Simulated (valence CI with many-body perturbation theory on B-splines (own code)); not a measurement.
# Forbidden lines of Lv⁸²⁺

Calculated by configuration interaction combined with many-body perturbation theory (CI+MBPT): six valence electrons over a frozen Dirac-Fock core [Ar] 3d10, radial functions for each j: 9 s, 9 p, 8 d, 6 f, 3 g, 1 h, with the one-electron correlation potential Σ1 (screened to all orders), the two-electron term Σ2, the three-electron term Σ3, Breit, model QED; selected single and double excitations, second order for the rest, scaled by the run's own slope (own B-spline code, finite nucleus).

The last digits are not significant, and no measured levels were compared; by estimate large intervals hold to a few tenths of a per cent, small ones and those within an open d or f shell to about a per cent. Among the levels kept, up to 750 cm⁻¹ of a level comes from second order outside the variational space, and about a tenth of that is noise between levels of different J, which matters for small intervals. The start configuration was taken from a lighter ion of the sequence.

Lines 1 to 10 of 10 in falling wavelength, among levels below 10631 × 10³ cm⁻¹, chosen from the decays that carry over 1 % of a level's rate. Wavelengths and rates use the calculated energies. Electric multipoles are in the length gauge with retardation, E1 and E2 with the static RPA response of the core. M1 uses the relativistic operator with retardation. S is in atomic units (e²a₀⁴ for E2 and M2, e²a₀⁶ for E3), for M1 in squared Bohr magnetons. Weak lines are less certain than strong ones. Lines between different terms over intervals too small for the method are left out, as are lines whose strength nearly cancels.

Levels are named by their leading jj configuration (3d3/2^4 stands for four electrons in 3d with j = 3/2), which in mixed levels can hold well under half, so a name can repeat and another be missing.

| λ vac (nm) | Upper | Lower | Type | A (s⁻¹) | S (a.u.) |
| --- | --- | --- | --- | --- | --- |
| 209.1 | (4s^2 4p1/2^2 4p3/2 4d3/2) J=0 | (4s^2 4p1/2^2 4p3/2 4d3/2) J=2 | E2 | 6.51e-02 | 2.32e-03 |
| 73.88 | (4s^2 4p1/2^2 4p3/2^2) J=0 | (4s^2 4p1/2^2 4p3/2^2) J=2 | E2 | 1.34e+01 | 2.64e-03 |
| 6.372 | (4s^2 4p1/2^2 4p3/2 4d5/2) J=4 | (4s^2 4p1/2^2 4p3/2 4d3/2) J=3 | M1 | 4.22e+07 | 3.65e+00 |
| 3.858 | (4s^2 4p1/2^2 4p3/2 4d3/2) J=0 | (4s^2 4p1/2^2 4p3/2^2) J=2 | M2 | 5.49e-01 | 4.19e-11 |
| 1.079 | (4s^2 4p1/2 4p3/2^3) J=1 | (4s^2 4p1/2^2 4p3/2^2) J=0 | M1 | 3.85e+09 | 5.37e-01 |
| 1.072 | (4s^2 4p1/2 4p3/2^3) J=2 | (4s^2 4p1/2^2 4p3/2^2) J=0 | E2 | 1.40e+09 | 8.87e-04 |
| 1.064 | (4s^2 4p1/2 4p3/2^3) J=1 | (4s^2 4p1/2^2 4p3/2^2) J=2 | M1 | 9.98e+09 | 1.34e+00 |
| 1.064 | (4s^2 4p1/2 4p3/2^3) J=1 | (4s^2 4p1/2^2 4p3/2^2) J=2 | E2 | 3.47e+09 | 1.26e-03 |
| 1.057 | (4s^2 4p1/2 4p3/2^3) J=2 | (4s^2 4p1/2^2 4p3/2^2) J=2 | M1 | 6.00e+09 | 1.31e+00 |
| 1.057 | (4s^2 4p1/2 4p3/2^3) J=2 | (4s^2 4p1/2^2 4p3/2^2) J=2 | E2 | 5.03e+09 | 2.96e-03 |

Timing: the calculation behind this took 10 min on one thread of Intel Xeon at 2.3 GHz. The host was shared with other jobs.
